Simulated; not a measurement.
Results of a calculation; reference values are marked as such.
Species: Db. Configuration: [Rn] 5f14 6d3 7s2. Code: a radial shooting solver on a logarithmic mesh with Libxc functionals. Model: non-relativistic Kohn-Sham, LDA (Slater exchange, Perdew-Wang correlation), spin-unpolarised, spherical densities, point nucleus; relativity is left out, which matters for an element this heavy.

Radial electron density D(r) = 4 pi r^2 rho(r):

| r (bohr) | D(r) (e/bohr) |
|---|---|
| 0.0005596 | 2.934 |
| 0.0006567 | 3.958 |
| 0.0007769 | 5.401 |
| 0.0009117 | 7.230 |
| 0.00107 | 9.632 |
| 0.001256 | 12.76 |
| 0.001485 | 17.01 |
| 0.001743 | 22.20 |
| 0.002045 | 28.69 |
| 0.0024 | 36.68 |
| 0.002817 | 46.30 |
| 0.003332 | 58.18 |
| 0.00391 | 71.02 |
| 0.004588 | 84.96 |
| 0.005385 | 99.25 |
| 0.00637 | 113.5 |
| 0.007475 | 125.0 |
| 0.008772 | 133.1 |
| 0.01029 | 136.9 |
| 0.01208 | 136.3 |
| 0.01429 | 132.5 |
| 0.01677 | 128.9 |
| 0.01968 | 129.2 |
| 0.02309 | 136.9 |
| 0.02732 | 153.8 |
| 0.03206 | 174.7 |
| 0.03762 | 192.7 |
| 0.04415 | 200.2 |
| 0.05181 | 194.5 |
| 0.06129 | 181.5 |
| 0.07192 | 175.2 |
| 0.0844 | 182.7 |
| 0.09904 | 196.9 |
| 0.1172 | 199.2 |
| 0.1375 | 179.6 |
| 0.1613 | 153.0 |
| 0.1893 | 143.1 |
| 0.2222 | 152.3 |
| 0.2628 | 154.5 |
| 0.3084 | 127.7 |
| 0.362 | 86.33 |
| 0.4248 | 60.71 |
| 0.5025 | 59.54 |
| 0.5897 | 63.70 |
| 0.692 | 56.86 |
| 0.812 | 41.72 |
| 0.9529 | 28.05 |
| 1.127 | 19.39 |
| 1.323 | 14.41 |
| 1.552 | 10.27 |
| 1.822 | 6.624 |
| 2.155 | 3.850 |
| 2.529 | 2.337 |
| 2.968 | 1.564 |
| 3.483 | 1.115 |
| 4.087 | 0.7631 |
| 4.835 | 0.4482 |
| 5.673 | 0.2256 |
| 6.658 | 0.09186 |
| 7.813 | 0.02932 |
| 9.242 | 0.006566 |
| 10.85 | 0.001149 |
| 12.73 | 0.0001420 |

D(r) has 5 maxima, at r = 0.0109, 0.0445, 0.110, 0.247, 0.590 bohr, and minima at 0.0180, 0.0713, 0.186, 0.464 bohr, inside which lie 1.88, 11.34, 31.54, 62.09 electrons.

Cost: the run behind this took 0.17 s of wall time on one thread (processor not recorded).
